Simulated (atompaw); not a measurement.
**Pseudopotential generation for Ne: PAW (atompaw), PBEsol, scalar-relativistic.**

* Element: Ne
* Generator: atompaw 4.2.0.5
* Type: PAW
* Functional: PBEsol
* Relativity: scalar-relativistic
* Frozen core: [He]
* Valence charge: 8
* Reference configuration: 2s2 2p5 (charge +1)
* Partial waves: 2s (bound): rc 0.95 bohr; 2s channel at -3.55 Ry: rc 0.95 bohr; 2p (bound): rc 0.95 bohr; 2p channel at 0.65 Ry: rc 0.95 bohr
* Local potential: troulliermartins scheme with l = 2 at 0 Ry, radius 0.85 bohr
* Core correction: smooth core density matched at 0.85 bohr
* Augmentation charge: sinc compensation charge, radius 0.80 bohr; PAW radius 0.95 bohr; waves and projectors: custom rrkj vanderbiltortho

All-electron outer shells of the reference configuration (PBEsol, scalar-relativistic, ld1.x):

```tsv
shell	level (eV)	outermost node (bohr)	outermost maximum (bohr)
2s	-55.42	0.22	0.68
2p	-32.18	–	0.60
```

Task: Estimate the cutoffs (Ry, on a coarse ladder) from which the occupation-weighted sum of valence levels, in a spherical-Bessel basis at the reference potential, stays within 10 and 1 mRy of its value at 400 Ry.

Result: 80 Ry and 160 Ry.

Task: What does a ghost test show?

Result: No extra level below or beside the all-electron valence levels (s, p, d, f tested).

Task: Is the overlap operator S = 1 + Σ q|β⟩⟨β| positive definite (Bessel basis up to 400 Ry)?

Result: Yes: its lowest eigenvalue is 0.59 (s channel).

Task: Which valence shell sets the plane-wave cutoff?

Result: 2p: its level needs 90 Ry to come within 1 mRy, against 55 Ry for 2s.

Timing: the atompaw run behind this took 0.43 s of wall time on one thread (processor not recorded).
